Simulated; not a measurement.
Two structures of CH$_{7}$NSSi, singlet, reached by relaxing down either side of one saddle point (PBE0-D4/def2-TZVP). Energies are electronic, without zero-point energy. Computed with an electronic-structure code (basis: def2-TZVPP and def2-QZVPP); correlated methods freeze the cores. Extrapolation: Hartree–Fock as exp(−7.88 √X), correlation as X^−2.97. First:

```
atom    x (Å)    y (Å)    z (Å)
 Si1   0.0548  -1.0853  -0.5063
  S2   1.6861  -2.3304   0.0781
  N3   0.3370   0.5248  -0.0126
  C4  -0.6979   1.5100   0.2163
  H5   1.2530   0.9155  -0.1676
  H6  -1.2420  -1.4718   0.1077
  H7  -0.0137  -1.3481  -1.9720
  H8   1.5919  -2.0234   1.3832
  H9  -1.6286   1.0043   0.4842
 H10  -0.9049   2.1358  -0.6605
 H11  -0.4357   2.1687   1.0495
```

Second:

```
11
angstrom
Si -0.3884 -0.8635 -0.9058
S 1.7958 -1.9007 0.5062
N -0.3556 0.7096 -0.7180
C -0.8588 1.6391 0.2376
H 2.4699 -0.8169 0.0876
H -1.2554 -1.8550 -0.1954
H 0.1999 -1.4272 -2.1386
H 1.3745 -1.2768 1.6179
H -1.5455 1.2176 0.9883
H -1.3975 2.4510 -0.2672
H -0.0391 2.1227 0.7874
```

(1) Which bonds change from the first to the second?

(2) Give the saddle point's structure and its height above each. (Judge from chemistry; the value comes from the calculation.)

T1 diagnostic: at most 0.017.

Results:

(1) CH₇NSSi ([CH3][NH][SiH2][SH]) → CH₅NSi ([CH3][N][SiH2]) + H₂S; bonds formed: S2–H5; bonds broken: Si1–S2, N3–H5.

(2) By the calculation: 3.073 eV above the first and 0.286 eV above the second (CCSD(T) at an estimated basis limit (MP2 extrapolated from triple and quadruple zeta, plus CCSD(T) − MP2 in triple zeta)).
```
11
angstrom
Si -0.2970 -1.0146 -0.8097
S 1.8994 -1.5443 0.3125
N -0.0598 0.5493 -0.5340
C -0.6812 1.5613 0.2647
H 1.5041 -0.2004 0.0015
H -1.3050 -1.9007 -0.1483
H 0.1478 -1.6030 -2.0933
H 1.3410 -1.4469 1.5304
H -1.6030 1.2363 0.7687
H -0.9430 2.4373 -0.3417
H -0.0035 1.9258 1.0492
```

Labels in which every atom is bracketed show which atoms are joined, not bond orders.

For scale, one of the runs: CCSD(T)/def2-TZVPP, 244 basis functions, launched by `dft run in.yaml --threads 4 --pin off --events-out ev --progress --plain --max-ram 9574MiB`. Hardware: 4 CPU threads of an Arm Neoverse V2, shared host. Wall time 99 s; peak host memory 4.6 GiB.
